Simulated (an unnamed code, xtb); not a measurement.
PBE against B3LYP (VWN5) for SbCl2, multiplicity 2. Each level is taken at its own relaxed geometries (xtb for GFN2-xTB; the unnamed code for the rest; where no basis is named, def2-TZVP with def2 ECPs; DFT functionals carry a dispersion term only where D3 is named).

The structure compared is the lowest at B3LYP (VWN5) among those that both levels reach and that pass the checks made (modes over 15 cm⁻¹, clear bonding, no singlet with degenerate open orbitals and, where defined, T1 under 0.022 for singlets or 0.03 for open shells and <S²> within 0.1 of the pure value). Its geometry at PBE:

```xyz
3

Sb     0.6731    -0.1899     0.7377
Cl     1.0167     0.3440    -1.5394
Cl    -1.6897    -0.1542     0.8016
```
Charge 0, spin multiplicity 2.

| quantity | GFN2-xTB | PBE | B3LYP (VWN5) |
|---|---|---|---|
| mean Cl–Sb bond (Å) | 2.367 | 2.364 | (withheld) |
| highest mode (cm⁻¹) | 324 | 359 | (withheld) |
| harmonic zero-point energy (kcal/mol) | 1.05 | 1.17 | (withheld) |

Q: Estimate the withheld B3LYP (VWN5) values from the levels shown.

A: 
- mean Cl–Sb bond (Å), B3LYP (VWN5): 2.366
- highest mode (cm⁻¹), B3LYP (VWN5): 361
- harmonic zero-point energy (kcal/mol), B3LYP (VWN5): 1.18

PBE − B3LYP (VWN5): mean Cl–Sb bond (Å) -0.002; highest mode (cm⁻¹) -2; harmonic zero-point energy (kcal/mol) -0.01.

The ab initio and DFT runs are unrestricted. Only some starts were tried; other isomers or loose complexes may lie lower. Modes are matched by rank, not by symmetry. 

B3LYP (VWN5) is itself an approximate functional, so these are differences between two approximations. Differences are taken before rounding.
Like structures have the same bonds, angles within 12° and torsions within 30°; open shells and d-metal species must also agree within 0.045 Å and 12 % in the top mode, and such a diatomic may not be both longer by over 0.015 Å and stiffer by over 3 % at one level, to screen out the grossest mismatches of electronic state.
Spin–orbit coupling is left out, which matters for heavy atoms.
GFN2-xTB: This xTB method has no spin polarisation; the multiplicity only sets the occupations.
Bonds are judged by distance (1.2 times the sum of covalent radii, 1.32 for bridging hydrogen, 1.5 where pieces are held stiffly; atoms across a flat four-ring of two O, N, S or halogen bridges, and doubly bridged s-block atoms, are not joined).
